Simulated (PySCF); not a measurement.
B(H)2(F)(OH2) (BFH4O), SMILES FB.O (of its parts, which are bonded in the computed structure), neutral, multiplicity 1.

Coordinates come from a r2SCAN-D4/def2-TZVP optimisation.

Computed with PySCF with PBE/def2-TZVPD.

Symmetry labels are those of the subgroup Cs that the program uses (full group Cs).

List the valence orbital energies around the gap with their symmetry. (Estimate from the structure and the level; the computed values follow.)


| orbital | symmetry | energy (eV) |
|---|---|---|
| HOMO−7 | A" | -15.55 |
| HOMO−6 | A' | -13.72 |
| HOMO−5 | A' | -11.75 |
| HOMO−4 | A' | -10.67 |
| HOMO−3 | A" | -9.92 |
| HOMO−2 | A' | -9.42 |
| HOMO−1 | A' | -8.29 |
| HOMO | A" | -6.58 |
| LUMO | A' | -1.56 |
| LUMO+1 | A" | 0.19 |
| LUMO+2 | A' | 0.53 |
| LUMO+3 | A' | 0.81 |
